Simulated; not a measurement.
Species: Rh+. Configuration: [Kr] 4d7.75 4f0.25 (fractional occupations, a model configuration). All-electron calculation, scalar-relativistic Kohn-Sham, r2SCAN, spin-unpolarised, spherical densities, finite nucleus; meta-GGA in the generalised Kohn-Sham scheme; Fermi nuclear charge, rms radius 4.4945 fm. Program: a radial shooting solver on a logarithmic mesh with Libxc functionals.

Unscreened Slater integrals over Kohn-Sham orbitals (eV).

\begin{tabular}{lr}
integral & value \\ \hline
F0(4f,4f) & 1.9528 \\
F2(4f,4f) & 1.1149 \\
F4(4f,4f) & 0.75255 \\
F6(4f,4f) & 0.55988 \\
F0(4f,4d) & 2.4104 \\
F2(4f,4d) & 0.079435 \\
F4(4f,4d) & 0.010405 \\
G1(4f,4d) & 0.0060979 \\
G3(4f,4d) & 0.0033559 \\
G5(4f,4d) & 0.0022644 \\
F0(4f,4p) & 2.4107 \\
F2(4f,4p) & 0.039457 \\
G2(4f,4p) & 0.00071303 \\
G4(4f,4p) & 0.00045307 \\
F0(4f,4s) & 2.4107 \\
G3(4f,4s) & 0.00035717 \\
F0(4d,4d) & 16.467 \\
F2(4d,4d) & 8.0931 \\
F4(4d,4d) & 5.2440 \\
F0(4d,4p) & 18.883 \\
F2(4d,4p) & 9.1178 \\
G1(4d,4p) & 11.364 \\
G3(4d,4p) & 6.9063 \\
F0(4d,4s) & 19.487 \\
G2(4d,4s) & 8.2103 \\
F0(4p,4p) & 22.606 \\
F2(4p,4p) & 11.867 \\
F0(4p,4s) & 23.646 \\
G1(4p,4s) & 16.048 \\
F0(4s,4s) & 24.859 \\
\end{tabular}

Derived for the open shells (J is the average intra-shell exchange parameter used in DFT+U). 4d: Racah B = F2/49 - 5 F4/441 = 0.1057 eV, C = 35 F4/441 = 0.4162 eV, C/B = 3.94, F4/F2 = 0.648, J = (F2 + F4)/14 = 0.9526 eV. 4f: F4/F2 = 0.675, F6/F2 = 0.502, J = (286 F2 + 195 F4 + 250 F6)/6435 = 0.09411 eV.

Run time: the calculation behind this took 0.3 s (wall time) on one thread (processor not recorded).
